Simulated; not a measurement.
A set of 12 reactions (hydrogenolysis), with CCSD(T)/CBS values in kJ/mol:

```tsv
reaction	ΔE
`C[SiH2]B(F)Cl` + H₂ → `C[SiH2]BCl` + H–F	120.3
`OC(F)[SiH2][SiH3]` + H₂ → `OC(F)[SiH3]` + SiH₄	-18.3
`COB(Br)Br` + H₂ → `BrBBr` + CH₃OH	116.4
`O[SiH2][GeH2][F]` + H₂ → `O[SiH2][GeH3]` + H–F	26.8
`O[SiH](O)/C=C\[SiH2]Cl` + H₂ → `C=C[SiH2]Cl` + `O[SiH2]O`	-12.4
`C=C(O)C(=C)F` + H₂ → `C=CC(=C)O` + H–F	-99.0
`F[Si]([SiH3])(Cl)Cl` + H₂ → `F[SiH]([SiH3])Cl` + HCl	86.5
`[OH][SnH2][Cl]` + H₂ → `[OH][SnH3]` + HCl	84.8
`C[O][Mg][O]C` + H₂ → `C[O][MgH]` + CH₃OH	97.4
`[SiH3][O][Mg][Cl]` + H₂ → `[MgH][Cl]` + `O[SiH3]`	138.3
`[NH2][Ga]([SH])[Cl]` + H₂ → `[SH][GaH][Cl]` + NH₃	21.6
`[CH3][Sn]([F])([F])[Br]` + H₂ → `[CH3][SnH]([F])[Br]` + H–F	39.3
```

Calculated with an electronic-structure code (gas phase, PBE0-D4/def2-TZVP geometries, no zero-point term in ΔE). CBS: MP2 limit from def2 TZ/QZ plus the TZ coupled-cluster correction, frozen cores. This one scheme is used for every species. Functionals use def2-TZVPP. Elements past krypton have def2 core potentials. For Br, Ga, Ge, Mg, Sn outer-core shells are correlated without core-valence functions, which leaves a few kJ/mol of doubt a bond. Scalar relativity is left out up to krypton. Each species was taken in one conformer, which may not be the lowest.

Task: Give the mean, mean absolute and largest difference (level minus CCSD(T)/CBS, kJ/mol) for: PBE-D4, r2SCAN-D4, PBE0-D4, ωB97X-V, ωB97M-V, B2PLYP, PBE, r2SCAN, PBE0, SCS-MP2/def2-TZVPP, HF/def2-QZVPP, MP2/def2-QZVPP, SCS-MP2/def2-QZVPP, HF/CBS(def2). (Best estimate.)

Result: The calculation gave: 
| level | mean | mean absolute | largest |
| --- | --- | --- | --- |
| PBE-D4 | 1.7 | 9.2 | -19.9 |
| r2SCAN-D4 | 6.4 | 8.2 | 21.7 |
| PBE0-D4 | -2.5 | 6.8 | -19.5 |
| ωB97X-V | 0.0 | 6.7 | 17.5 |
| ωB97M-V | 0.0 | 7.2 | -15.5 |
| B2PLYP | -1.6 | 6.4 | -10.1 |
| PBE | -2.6 | 9.7 | -22.7 |
| r2SCAN | 5.3 | 7.5 | 21.3 |
| PBE0 | -6.4 | 8.9 | -22.1 |
| SCS-MP2/def2-TZVPP | -1.0 | 3.6 | -10.8 |
| HF/def2-QZVPP | -14.1 | 14.9 | -37.2 |
| MP2/def2-QZVPP | 4.6 | 5.5 | 10.4 |
| SCS-MP2/def2-QZVPP | 1.1 | 3.6 | -9.0 |
| HF/CBS(def2) | -13.9 | 14.8 | -37.4 |

The largest T1 diagnostic in the set is 0.014, for `[OH][SnH3]` (customary mark 0.02).

CCSD(T)/CBS is a level of theory with its own doubt, and the functionals carry their triple-zeta basis error, so these figures describe this set and don't rank the functionals.

Wall times of runs on species here (2 to 14 atoms): PBE-D4/def2-TZVPP single point (32 runs), 0.1 to 4.6 s each on 2 to 4 threads, plus one NVIDIA H100 GPU for one of the runs; B97M-V/def2-TZVPP single point (26 runs), 0.15 to 18 s each on 2 to 4 threads; MP2/def2-QZVPP single point (23 runs), 4.3 to 38 s each on 2 to 4 threads, plus one NVIDIA H100 GPU for 2 of the runs; PBE0-D4/def2-TZVP vibrational analysis (26 runs), 0.15 s to 3.3 min each on 2 to 4 threads. They ran on various AMD EPYC, Arm Neoverse and Intel Xeon processors (where recorded). Some hosts and some GPUs were shared, and the program was a development build.
